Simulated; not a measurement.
`N#C[SiH2]Cl` + BH₃ → `B[SiH2]C#N` + HCl  (formal exchange of groups at the Si–Cl bond)

Calculated with an electronic-structure code (gas phase, PBE0-D4/def2-TZVP geometries, no zero-point term in ΔE). CCSD(T)/CBS adds triple-zeta CCSD(T) − MP2 to the extrapolated MP2 energy (def2 sets, frozen cores). This one scheme is used for every species. Functionals use def2-TZVPP. HSE06 is defined as in plane-wave codes.

`N#C[SiH2]Cl`:

```xyz
6

N    -0.293    0.881    2.265
C    -0.159    0.497    1.188
Si    0.051   -0.090   -0.549
Cl    0.366   -2.099   -0.510
H     1.228    0.597   -1.114
H    -1.193    0.214   -1.279
```

BH₃:

Cartesian coordinates in Å:
```
B 0.000 0.000 0.000
H 0.019 0.983 0.676
H 0.731 -0.093 -0.939
H -0.750 -0.890 0.263
```

`B[SiH2]C#N`:

Cartesian coordinates in Å:
```
B -0.281 0.474 -1.414
Si 0.372 0.279 0.475
C -0.265 -1.256 1.293
N -0.676 -2.217 1.776
H -0.999 -0.321 -1.936
H 0.070 1.431 -2.035
H -0.077 1.418 1.318
H 1.855 0.192 0.523
```

HCl:

Z-matrix (Å, degrees):
```
Cl
H 1 1.279
```

CCSD(T)/CBS gives +100.5 kJ/mol.

Another level gave +97.7 kJ/mol. Which?
A. HSE06/def2-TZVPP
B. BHLYP/def2-TZVPP
C. HF/def2-TZVPP
D. CCSD(T)/def2-TZVPP

D. CCSD(T)/def2-TZVPP 97.7, HF/def2-TZVPP 113.6, HSE06 91.8, BHLYP 105.4 kJ/mol.

Largest T1 diagnostic among the species: 0.013.

Leaving LDA and LC-ωPBE aside and taking each functional with its dispersion term where it has one, the values, not all of them listed here, spread over 19.7 kJ/mol, from PBE-D4 to BHLYP-D4. LDA lies −5.8 kJ/mol from PBE without D4. At CCSD(T), def2-SVP lies −7.7 kJ/mol from the extrapolated value and def2-TZVPP −2.8 kJ/mol. From PBE to PBE0 (25 % exact exchange), in def2-TZVPP and without D4, ΔE moves by +5.5 kJ/mol.

CCSD(T)/CBS has its own doubt, a few kJ/mol and more with outer-core shells, so smaller differences from it don't rank the levels.

Wall-clock times of runs on species here (2 to 8 atoms): CCSD(T)/def2-SVP single point (4 runs), 0.1 to 3.2 s each; PBE-D4/def2-TZVPP single point (4 runs), 0.25 to 3.9 s each; PBE0-D4/def2-TZVPP single point (4 runs), 0.2 to 4.3 s each; LC-wPBE/def2-TZVPP single point, 3.9 s; CCSD(T)/def2-TZVPP single point (4 runs), 0.25 to 69 s each; PBE0-D4/def2-TZVP vibrational analysis (4 runs), 1.5 s to 2.3 min each. They ran on 2 threads of Arm Neoverse N1 (where recorded). Some hosts were shared, so the times are rough. The program was a development build.
